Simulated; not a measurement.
Series NiX2L2 tetrahedral: binding per atom (eV) at several levels, gas phase, relaxed structures. Core potentials for I in the def2 sets, no spin–orbit coupling. Binding counts from free atoms in the multiplicity of their measured ground term, without zero-point energy. Singlets are spin-restricted. Names give formal oxidation states. The structures are stationary points that may keep the symmetry of their start.

```tsv
species	state	geometry	PBE-D4/def2-SVP	PBE-D4/def2-TZVP	r2SCAN-D4/def2-TZVP	PBE0-D4/def2-SVP	PBE0-D4/def2-TZVP
NiI2(H2O)2 (NiI2O2H4)	triplet	PBE-D4/def2-SVP	3.17	3.08	3.07	3.05	2.98
NiI2(THF)2 (C8H16I2NiO2)	triplet	r2SCAN-D4/def2-SVP	4.21	4.13	4.06	4.14	4.07
```

(1) Estimate the rows for NiBr2(PH3)2 (NiP2H6Br2) (singlet, PBE-D4/def2-SVP geometry).

(1) 
| species | state | geometry | PBE-D4/def2-SVP | PBE-D4/def2-TZVP | r2SCAN-D4/def2-TZVP | PBE0-D4/def2-SVP | PBE0-D4/def2-TZVP |
| --- | --- | --- | --- | --- | --- | --- | --- |
| NiBr2(PH3)2 (NiP2H6Br2) | singlet | PBE-D4/def2-SVP | 2.80 | 2.77 | 2.75 | 2.66 | 2.66 |

Timing: 33 timed runs behind this (inputs of 9 to 29 atoms) needed 1.6 to 97 s of wall time each (median 18 s), on 2 to 4 threads of AMD EPYC 7R13 or Intel Xeon Platinum 8488C, plus one NVIDIA H100 GPU for 15 of the runs. The hosts and some GPUs were shared, so the times are rough. The program was a development build.
